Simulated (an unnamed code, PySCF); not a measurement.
Stretching the C5–H7 bond in CH7BO (SMILES B.CO) (multiplicity 1 held, fragments rigid). Energies count from the point at 1.090 Å.
Geometry at that point (charge 0, multiplicity 1):
```xyz
10

B     -1.28612    -0.28226    -0.59952
H     -1.70876    -0.75201     0.43020
H     -1.57222     0.87009    -0.78464
H     -1.36847    -1.00158    -1.55995
C      0.79499     0.50931     0.81305
O      0.36802    -0.21635    -0.36034
H      0.34598     0.07549     1.70621
H      0.43840     1.52556     0.67830
H      1.88230     0.49120     0.86493
H      0.69924    -1.12255    -0.33303
```

R- and RO- levels are restricted; in cc, def2 and unpolarised 6-31G sets they are followed outwards from rest. Active spaces are followed from a long bond inwards. Left out are points that failed, MP2 points that dive below the minimum, coupled-cluster points behind a jump of the amplitudes or a sharp parting from full CI or MRCI, small-basis points behind a change of solution, and semi-empirical points at long bonds. Levels need not reach the same state.

Cores are frozen in the correlated methods. Rows in 6-31G* carry no dispersion term and start afresh at each structure (6-31G* with six Cartesian d functions).

Run with the unnamed code with Gaussian orbitals; PySCF for 6-31G* rows. Values without a source in brackets are computed.

Energies in kcal/mol.

```tsv
R (Å)	R-HF/6-31G*	R-BP86/6-31G*	R-CCSD(T)/cc-pVTZ	CASSCF(2,2)/cc-pVTZ
0.872	28.9	32.0	28.8	30.5
0.981	5.2	7.0	5.7	6.5
1.090	0.0	0.0	0.0	0.0
1.199	4.9	2.6	3.7	3.0
1.308	15.1	10.3	12.3	10.8
1.471	34.6	25.7	29.0	26.4
1.635	55.3	42.0	46.3	42.6
1.907	88.0	67.1	71.5	65.9
2.179	116.6	87.7	89.8	82.3
2.506	145.4	106.6	102.5	93.8
2.942	175.3	123.9	107.5	100.1
3.487	202.1	left out	104.7	102.2
```

Doubts at one or more of the structures used: a restricted determinant that unrestricted orbitals would lower (R-HF/6-31G*, R-BP86/6-31G*, R-CCSD(T)/cc-pVTZ); other coupled-cluster roots lie near (R-CCSD(T)/cc-pVTZ).
